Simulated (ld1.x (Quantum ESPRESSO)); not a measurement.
Transferability test, RRKJ potential for francium

```
Element                 : francium
Generator               : ld1.x (Quantum ESPRESSO) 7.5
Type                    : norm-conserving RRKJ (Kleinman–Bylander form)
Functional              : LDA (PZ)
Relativity              : scalar-relativistic
Frozen core             : [Xe] 4f14 5d10
Valence charge          : 9
Reference configuration : 6s2 6p6 6d0 7s0.5 7p0 (charge +0.5)
Partial waves           : 6s (bound): rc 1.65 bohr; 6d (bound, empty): rc 4.20 bohr; 6p (bound): rc 2.65 bohr
Local potential         : the p channel
Core correction         : none
rho0                    : 0.005
```

Occupied shells without a wave of their own: 7s. They enter only through the test configuration that unscreens the potential.

Energies are relative to the spin-unpolarised reference configuration 6s2 6p6 6d0 7s0.5 7p0; without spin polarisation the order of configurations can differ from experiment. Spin-polarised rows fill each open shell by Hund’s rule, majority spin first. Not all tests gave a result: 1 of 9 tests not solved or not reliable. Left out of the table: 6s2 6p6 6d0 7s0 7p1 (solver errors, printed error -1.3 eV). The frozen-core shift is the all-electron ΔE with the core orbitals held at their reference shape minus the fully relaxed ΔE.

| valence configuration | charge | ΔE all-electron (eV) | error AE − PS (meV) | frozen-core shift (meV) |
| --- | --- | --- | --- | --- |
| 6s2 6p6 6d0 7s1 7p0 | 0 | -1.627 | +71 | 0.0 |
| 6s2 6p6 6d0 7s0 7p0 | +1 | 2.566 | -116 | +0.1 |
| 6s2 6p5 6d0 7s1 7p0 | +1 | 14.820 | +191 | +17 |
| 6s2 6p6 6d1 7s0 7p0 | 0 | 0.365 | -68 | +1.6 |
| 6s2 6p6 6d0.5 7s0.5 7p0 | 0 | -0.626 | +4.0 | +0.7 |
| 6s1 6p6 6d0 7s1 7p0 | +1 | 31.959 | +286 | +53 |
| 6s2 6p6 6d0 7s1 7p0 (spin-polarised) | 0 | -1.732 | +71 | -0.1 |

What are ΔE and the potential's error for 6s2 6p6 6d0 7s0.5 7p0 (spin-polarised)?

ΔE = -0.034 eV all-electron; the error (AE − PS) is -0.5 meV.

Levels in the configuration 6s2 6p5 6d0 7s1 7p0:

```csv
level,all-electron (eV),pseudo (eV)
6s,-37.766,-37.501
6p,-20.770,-20.567
7s,-7.697,-7.964
```

The 7s level has no wave, so the channel is fitted at the deeper level alone: the likely source of the large errors. A variational frozen-core shift is positive and of second order in the change. This column holds negative values, so the frozen-core run of ld1.x carries numerical noise or an error of first order here, and the column gives no more than the rough size of the effect.

The run behind this took 3.7 s of wall time on one thread (processor not recorded).
